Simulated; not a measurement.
Sm, 62 electrons, occupied as [Xe] 4f6 6s2 (the NIST ground configuration).

Calculated with a radial shooting solver on a logarithmic mesh with Libxc functionals: Dirac Kohn-Sham, PBE, spin-unpolarised, spherical densities, finite nucleus; open shells fill j = l - 1/2 first; Fermi nuclear charge, rms radius 5.0819 fm.

Energy parts (eV):
part                      energy
total                 -283920.51
kinetic                307815.72
electron-nucleus      -695674.08
Hartree                110370.08
exchange-correlation    -6432.23

Orbitals (lengths in bohr, moments of r in powers of bohr; <r^-3> diverges for s and p1/2; r(max) is where P^2 peaks):
| orbital | occ. | eigenvalue (eV) | <r^-3> | r(max) |
|---|---|---|---|---|
| 1s1/2 | 2 | -46625.73 | - | 0.01449 |
| 2s1/2 | 2 | -7615.232 | - | 0.08231 |
| 2p1/2 | 2 | -7218.528 | - | 0.06237 |
| 2p3/2 | 4 | -6615.687 | 8888 | 0.06800 |
| 3s1/2 | 2 | -1668.048 | - | 0.2339 |
| 3p1/2 | 2 | -1497.242 | - | 0.2209 |
| 3p3/2 | 4 | -1375.176 | 1856 | 0.2329 |
| 3d3/2 | 4 | -1078.845 | 309.5 | 0.1857 |
| 3d5/2 | 6 | -1052.334 | 277.3 | 0.1891 |
| 4s1/2 | 2 | -331.2145 | - | 0.5398 |
| 4p1/2 | 2 | -265.7191 | - | 0.5457 |
| 4p3/2 | 4 | -238.9424 | 408.0 | 0.5713 |
| 4d3/2 | 4 | -131.1614 | 57.18 | 0.5830 |
| 4d5/2 | 6 | -126.3800 | 50.58 | 0.5913 |
| 4f5/2 | 6 | -2.5641 | 6.225 | 0.6116 |
| 4f7/2 | 0 | -2.0283 | 5.979 | 0.6168 |
| 5s1/2 | 2 | -43.1105 | - | 1.262 |
| 5p1/2 | 2 | -25.6346 | - | 1.383 |
| 5p3/2 | 4 | -22.1199 | 52.68 | 1.459 |
| 6s1/2 | 2 | -3.5771 | - | 3.683 |

The highest occupied level is 4f5/2 at -2.564 eV. The density falls to 0.001 e/bohr^3 at r = 5.29 bohr. The electron density at the nucleus is 5.332e+05 e/bohr^3.

Run time: the calculation behind this took 0.2 s of wall time on one thread (processor not recorded).
